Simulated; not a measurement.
Reaction (ligand exchange at the In–C bond): `C=C[CH2][In]([F])[F]` + NH₃ → `[NH2][In]([F])[F]` + `C=CC`

Calculated with an electronic-structure code (gas phase, PBE0-D4/def2-TZVP geometries, no zero-point term in ΔE). CCSD(T)/CBS adds triple-zeta CCSD(T) − MP2 to the extrapolated MP2 energy (def2 sets, frozen cores). This one scheme is used for every species. Functionals use def2-TZVPP. B3LYP here is the variant with VWN-RPA as its local correlation; programs differ in this. Elements past krypton have def2 core potentials. For In outer-core shells are correlated without core-valence functions, which leaves a few kJ/mol of doubt a bond. Each species was taken in one conformer, which may not be the lowest.

`C=C[CH2][In]([F])[F]`:

```xyz
11

C    -0.751    1.079   -1.044
C    -1.225    0.094   -0.297
C    -0.458   -0.803    0.613
In    1.637   -0.383    0.604
F     2.588    0.855    1.763
F     2.982   -1.201   -0.537
H     0.307    1.344   -1.066
H    -1.395    1.679   -1.675
H    -2.296   -0.103   -0.334
H    -0.582   -1.852    0.329
H    -0.807   -0.709    1.645
```

NH₃:

Z-matrix (Å, degrees):
```
N
H 1 1.013
H 1 1.013 2 107.1
H 1 1.013 2 107.1 3 -114.5
```

`[NH2][In]([F])[F]`:

Z-matrix (Å, degrees):
```
N
In 1 1.998
H 1 1.011 2 114.2
H 1 1.011 2 114.2 3 -126.6
F 2 1.935 1 124.1 3 -30.6
F 2 1.935 1 124.1 3 157.2
```

`C=CC`:

```xyz
9

C    -1.262   -0.572    0.003
C    -0.252    0.152   -0.458
C     1.054    0.340    0.235
H    -1.196   -1.094    0.954
H    -2.189   -0.671   -0.549
H    -0.365    0.657   -1.415
H     1.882   -0.014   -0.387
H     1.243    1.400    0.433
H     1.083   -0.197    1.184
```

(1) Is it downhill or uphill in electronic energy at CCSD(T)/CBS, and by how much? (Estimate.)

(2) What do these levels give: B97M-V, r2SCANh-D4, r2SCAN0-D4, ωB97M-V, PBE-QIDH, PBE, B3LYP, CAM-B3LYP, HF/def2-SVP, CCSD/def2-SVP, HF/def2-TZVPP, CCSD/def2-TZVPP? (Estimate.)

Largest T1 diagnostic among the species: 0.016.

## Answers

(1) The program gave: Downhill: ΔE = -9.4 kJ/mol.

(2) The program gave: B97M-V -14.0, r2SCANh-D4 -11.2, r2SCAN0-D4 -11.4, ωB97M-V -11.6, PBE-QIDH -12.4, PBE -11.0, B3LYP -16.8, CAM-B3LYP -18.8, HF/def2-SVP -23.9, CCSD/def2-SVP -19.3, HF/def2-TZVPP -28.7, CCSD/def2-TZVPP -12.8 kJ/mol.

Leaving LDA and LC-ωPBE aside and taking each functional with its dispersion term where it has one, the values, not all of them listed here, spread over 8.2 kJ/mol, from B2PLYP to PBE-D4. LDA lies +6.3 kJ/mol from PBE without D4. In def2-TZVPP, CCSD(T) changes the Hartree–Fock value by +17.8 kJ/mol (the triples alone add +1.9 kJ/mol) and MP2 changes it by +20.1 kJ/mol. The D4 term adds +5.7 kJ/mol with B3LYP and +3.3 kJ/mol with PBE0; it sums over pairs of atoms, weighted by their polarisabilities, and B3LYP, whose exchange is more repulsive, gets the larger term.

Wall times of runs on species here (4 to 11 atoms): PBE-D4/def2-TZVPP single point (4 runs), 1.1 to 2.2 s each; PBE0-D4/def2-TZVPP single point (4 runs), 0.46 to 2.8 s each; r2SCAN0-D4/def2-TZVPP single point (4 runs), 0.86 to 4 s each; B97M-V/def2-TZVPP single point (4 runs), 1.2 to 7 s each; PBE0-D4/def2-TZVP relaxation (4 runs), 2.4 to 27 s each; PBE0-D4/def2-TZVP vibrational analysis (4 runs), 7.5 s to 2.8 min each. They ran on 2 to 4 threads of AMD EPYC 7R13 or Intel Xeon Platinum 8488C (where recorded). Some hosts were shared, so the times are rough. The program was a development build.
